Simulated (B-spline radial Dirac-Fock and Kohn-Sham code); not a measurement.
**X-ray scattering factor of Lr⁶⁹⁺**

System: Lr⁶⁹⁺, configuration [Ar] 3d10 4s2 4p4.

The run's input, task.json:

```json
{"items": [{
  "Z": 103,
  "q": 69,
  "cfg": [[1, 0, 2], [2, 0, 2], [2, 1, 6], [3, 0, 2], [3, 1, 6], [3, 2, 10], [4, 0, 2], [4, 1, 4]],
  "A": 266,
  "rrms": 5.9465,
  "do": ["scatter"],
  "s": [0.0, 0.07, 0.08, 0.1, 0.12, 0.15, 0.18, 0.21, 0.26, 0.31, 0.38, 0.46, 0.55, 0.67, 0.81, 0.98, 1.18, 1.43, 1.72, 2.08, 2.52, 3.04, 3.67],
  "pz": [0, 0.1, 0.2, 0.3, 0.4, 0.5, 0.6, 0.8, 1.0, 1.2, 1.4, 1.6, 1.8, 2.0, 2.5, 3.0, 4.0, 5.0, 7.0, 10.0, 15.0, 20.0, 30.0, 40.0, 60.0, 100.0],
  "hv_scatter": [1000, 2000, 10000, 20000, 50000, 100000, 200000, 500000]
}]}
```

Command: `python xray_run.py task.json out`

The computed values come from a B-spline atomic structure program: Dirac-Fock orbitals of the configuration average with a finite nucleus. f₀ is the Fourier transform of the spherical electron density, S the Waller-Hartree incoherent function, and s = sin θ/λ.

```
s (Å⁻¹)      f₀       S
      0  34.000   0.000
   0.07  33.973   0.028
   0.08  33.964   0.037
    0.1  33.944   0.058
   0.12  33.920   0.083
   0.15  33.875   0.129
   0.18  33.820   0.185
   0.21  33.756   0.251
   0.26  33.627   0.383
   0.31  33.471   0.540
   0.38  33.212   0.800
   0.46  32.856   1.151
   0.55  32.387   1.606
   0.67  31.658   2.294
   0.81  30.679   3.184
   0.98  29.345   4.340
   1.18  27.641   5.739
   1.43  25.427   7.455
   1.72  22.906   9.327
   2.08  20.041  11.429
   2.52  17.072  13.663
   3.04  14.258  15.894
   3.67  11.577  18.178
```

f₀ starts at the number of electrons, 34, and has fallen to half at s ≈ 2.53 Å⁻¹. The sum of ⟨r²⟩ over the electrons is 0.7573 bohr².
